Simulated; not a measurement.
Effect of the nuclear size on neutral actinium, [Rn] 6d1 7s2. Method: Dirac Kohn-Sham, relativistic LDA (MacDonald-Vosko exchange, VWN5 correlation), spin-unpolarised, spherical densities, finite nucleus; open shells are shared between the two j in proportion to 2j + 1; Fermi nuclear charge, rms radius 5.6697 fm; computed with a radial shooting solver on a logarithmic mesh with Libxc functionals. The rms radius is varied about that value; shifts are against it.

| rms radius (fm) | total energy shift (eV) | density at nucleus (e/bohr^3) | 1s1/2 shift (meV) | 2s1/2 shift (meV) | 6s1/2 shift (meV) | 6p1/2 shift (meV) | 7s1/2 shift (meV) | 6d5/2 shift (meV) | 7p1/2 (empty) shift (meV) |
|---|---|---|---|---|---|---|---|---|---|
| 4.8249 | -72.8 | 5.183e+06 | -28300 | -4610 | -11.6 | 1.33 | -0.905 | 1.00 | 0.453 |
| 5.2898 | -33.4 | 4.939e+06 | -13000 | -2120 | -5.34 | 0.608 | -0.416 | 0.460 | 0.208 |
| 5.6697 | 0 | 4.763e+06 | 0.000 | 0.000 | 0.000 | 0.000 | 0.000 | 0.000 | 0.000 |
| 6.231 | 51.4 | 4.533e+06 | 20000 | 3250 | 8.20 | -0.933 | 0.638 | -0.707 | -0.319 |
| 6.934 | 119 | 4.286e+06 | 46200 | 7530 | 19.0 | -2.16 | 1.48 | -1.64 | -0.739 |

Slopes of the eigenvalues against <r^2> in GHz/fm^2, as finite differences over the two radii next to the reference (eigenvalue slopes, not the field-shift constants of lines): 1s1/2 735000, 2s1/2 120000, 6s1/2 302, 6p1/2 -34.4, 7s1/2 23.5, 6d5/2 -26.0, 7p1/2 (empty) -11.8.

Timing: 5 timed runs behind this took 0.2 to 0.23 s of wall time each (median 0.22 s), on one thread (processor not recorded).
